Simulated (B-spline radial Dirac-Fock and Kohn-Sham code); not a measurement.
3p3/2 emission of Md⁶⁺

System: the Md⁶⁺ ion in the configuration [Rn] 5f9.

Method: one-electron (LDA, Dirac) transition rates at Dirac-Fock energies. Computed with a radial B-spline solver.

```csv
line,multipole,energy (eV),width (meV),share (%)
M3-M4,E1,671.2,0.195,0.0791
M3-M5,E1,943.8,5.29,2.14
M3-N1,E1,3533.0,39.5,16.0
M3-N2,E2,3736.8,0.150,0.0606
M3-N3,E2,4134.5,0.129,0.0522
M3-N4,E1,4453.4,17.8,7.22
Mγ,E1,4523.7,130,52.7
M3-N6,E2,4945.2,0.395,0.160
M3-N7,E2,4964.2,2.36,0.955
M3-O1,E1,5089.4,10.7,4.32
M3-O3,E2,5278.9,0.0396,0.0161
M3-O4,E1,5408.2,4.41,1.78
M3-O5,E1,5423.9,33.2,13.4
M3-P1,E1,5511.5,2.44,0.988
M3-O7,E2,5569.3,0.165,0.0669
```

The listed lines hold 100.0 % of the radiative rate. The radiative width is 0.247 eV in the length form and 0.246 eV in the velocity form; the two differ because the transition energies are not eigenvalue differences of the potential that gave the orbitals.
